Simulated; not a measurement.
Values are calculated unless marked as measured or tabulated.
Neutral magnesium, 12 electrons, occupied as [Ne] 3s1.5 3p0.5 (fractional occupations, a model configuration). Level of theory: non-relativistic Kohn-Sham, TASK exchange with Perdew-Wang LDA correlation, spin-polarised, spherical densities, point nucleus; open shells are filled with parallel spins first; meta-GGA in the generalised Kohn-Sham scheme (a radial shooting solver on a logarithmic mesh with Libxc functionals).

Unscreened Slater integrals over Kohn-Sham orbitals (cm^-1). They are taken over the spin-up orbitals.

integral    value
F0(3p,3p)   49532
F2(3p,3p)   25654
F0(3p,3s)   54283
G1(3p,3s)   35449
F0(3p,2p)   66431
F2(3p,2p)  6634.7
G0(3p,2p)  2477.4
G2(3p,2p)  2228.3
F0(3p,2s)   66264
G1(3p,2s)  1963.9
F0(3s,3s)   60985
F0(3s,2p)   80931
G1(3s,2p)  3579.8
F0(3s,2s)   80801
G0(3s,2s)  2799.0
F0(2p,2p)  297060
F2(2p,2p)  134710
F0(2p,2s)  290100
G1(2p,2s)  174450
F0(2s,2s)  286300

Derived for the open shells (J is the average intra-shell exchange parameter used in DFT+U). 3p: J = F2/5 = 5131 cm^-1.

The run behind this took 0.18 s (wall time) on one thread (processor not recorded).
